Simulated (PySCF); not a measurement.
## Telling isomers of C₅H₉FSi apart by NMR

PySCF calculation with shielding tensors at PBE0/pcSseg-1 (GIAO) and GFN2-xTB geometry; non-relativistic Hamiltonian, one conformer, equivalent nuclei averaged, in vacuum.

Scale: 1H and 13C vs TMS (reference shieldings calculated alike). Splittings of carbon signals by F and P are missing where no couplings were computed. Where no couplings were computed, multiplicities follow the n + 1 count of equivalent neighbours, and m marks all less simple cases (inequivalent or close neighbours, rings, F or P nearby). Shifts are as computed. Against solution values, carbons near 30 ppm lie about +3 ppm off and those near 130 ppm about +5 ppm. Of 1309 compounds with measured shifts, 239 miss one by over three times the rms of a fit or turn the order of signals round; such compounds aren't used in these exercises.

(1) Tabulate the signals of `FCC1=C(C[SiH3])C1`, `C/C=C1\[SiH2]C[C@H]1F` and their relative energies.

(2) What is the quickest way to tell FCC1=C(C[SiH3])C1 from C/C=C1\[SiH2]C[C@H]1F?

## Answers

(1) 
```json
{"SMILES": "FCC1=C(C[SiH3])C1", "carbon types": "2×C 3×CH2", "δC": "129.3, 110.5, 76.9, 12.0, 10.7", "δH": "5.64 (m, 2H), 3.96 (t, 3H), 2.39 (q, 2H), 1.03 (s, 2H)", "E rel. (kcal/mol)": "35.2"}
{"SMILES": "C/C=C1\\[SiH2]C[C@H]1F", "carbon types": "1×C 2×CH 1×CH2 1×CH3", "δC": "152.2, 148.0, 94.2, 24.1, 17.9", "δH": "6.94 (m, 1H), 5.57 (m, 1H), 4.98 (m, 1H), 4.69 (m, 1H), 1.92 (d, 3H), 1.86 (m, 1H), 1.76 (m, 1H)", "E rel. (kcal/mol)": "0.0"}
```

Energies are electronic energies at PBE0/pcSseg-1 on these geometries, without zero-point or thermal terms, each for the one conformer computed, which needn't be the lowest.

(2) Both give the same number of carbon signals, but DEPT or the intensities differ. The first has an allylic sp3 CH2 bonded to F at 76.9 ppm, the second an alkene CH at 152.2 ppm. Their most deshielded carbons lie at 129.3 and 152.2 ppm. In the proton spectra the most deshielded non-exchanging signals are 5.64 (m, 2H) and 6.94 (m, 1H).

Of two timed runs behind this (PBE0/pcSseg-1 NMR shielding; inputs of 16 atoms), the shorter took 43 s of wall time and the longer 57 s, on one thread of Arm Neoverse N1. The hosts were shared, so the times are rough.
